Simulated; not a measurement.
Cm3+, configuration [Rn] 5f7.

Method: scalar-relativistic Kohn-Sham, exchange-only LDA, spin-polarised, spherical densities, finite nucleus; open shells are filled with parallel spins first (spin-orbit coupling, left out, can overturn this in heavy ions); Fermi nuclear charge, rms radius 5.8153 fm; computed with a radial shooting solver on a logarithmic mesh with Libxc functionals.

Energy parts (Ry):
total: -62345.4876
kinetic: 74595.5812
electron-nucleus: -158860.9858
Hartree: 22888.0424
exchange: -968.1255

Orbitals (lengths in bohr, moments of r in powers of bohr; <r^-3> diverges for s and p1/2):
| orbital | occ. | eigenvalue (Ry) | <1/r> | <r^-3> |
|---|---|---|---|---|
| 1s down | 1 | -9454.080 | 132.5 | - |
| 1s up | 1 | -9454.080 | 132.5 | - |
| 2s up | 1 | -1798.828 | 31.26 | - |
| 2s down | 1 | -1798.824 | 31.26 | - |
| 2p up | 3 | -1473.104 | 25.51 | 57000 |
| 2p down | 3 | -1473.101 | 25.51 | 57000 |
| 3s up | 1 | -461.8106 | 11.48 | - |
| 3s down | 1 | -461.7491 | 11.48 | - |
| 3p up | 3 | -372.2799 | 9.875 | 14050 |
| 3p down | 3 | -372.2159 | 9.876 | 14060 |
| 3d up | 5 | -299.2876 | 9.116 | 1501 |
| 3d down | 5 | -299.2359 | 9.117 | 1502 |
| 4s up | 1 | -121.9086 | 5.028 | - |
| 4s down | 1 | -121.8625 | 5.027 | - |
| 4p up | 3 | -92.69478 | 4.374 | 3782 |
| 4p down | 3 | -92.65178 | 4.374 | 3782 |
| 4d up | 5 | -64.96698 | 3.950 | 371.3 |
| 4d down | 5 | -64.91943 | 3.950 | 371.3 |
| 4f up | 7 | -36.20975 | 3.612 | 84.51 |
| 4f down | 7 | -36.14337 | 3.613 | 84.54 |
| 5s up | 1 | -29.15844 | 2.303 | - |
| 5s down | 1 | -28.94145 | 2.311 | - |
| 5p up | 3 | -19.91826 | 1.973 | 941.9 |
| 5p down | 3 | -19.64462 | 1.981 | 951.8 |
| 5d up | 5 | -10.65636 | 1.648 | 76.57 |
| 5d down | 5 | -10.33241 | 1.656 | 77.56 |
| 6s up | 1 | -5.90167 | 0.9913 | - |
| 6s down | 1 | -5.58517 | 0.9790 | - |
| 6p up | 3 | -3.65177 | 0.7870 | 157.0 |
| 6p down | 3 | -3.41000 | 0.7675 | 146.8 |
| 5f up | 7 | -2.27731 | 1.108 | 8.732 |
| 5f down | 0 | -1.95153 | 1.086 | 8.471 |

The highest occupied level is 5f up at -30.984 eV. For comparison, the ionisation energy in NIST's Atomic Spectra Database is 37.7 eV (semi-empirical). In exact Kohn-Sham theory the highest level is minus the ionisation energy, but local and semilocal functionals leave it too shallow, through self-interaction and a potential that decays too fast; potentials with the right tail come closer. Spin moment in Bohr magnetons: 7. Summed over all electrons, <r^2> = 50.41 bohr^2, which gives a Langevin (diamagnetic) susceptibility term of -39.9 x 10^-6 cm^3/mol. The electron density at the nucleus is 9.606e+06 e/bohr^3 (large components only).

Timing: the run behind this took 0.35 s on one thread (processor not recorded).
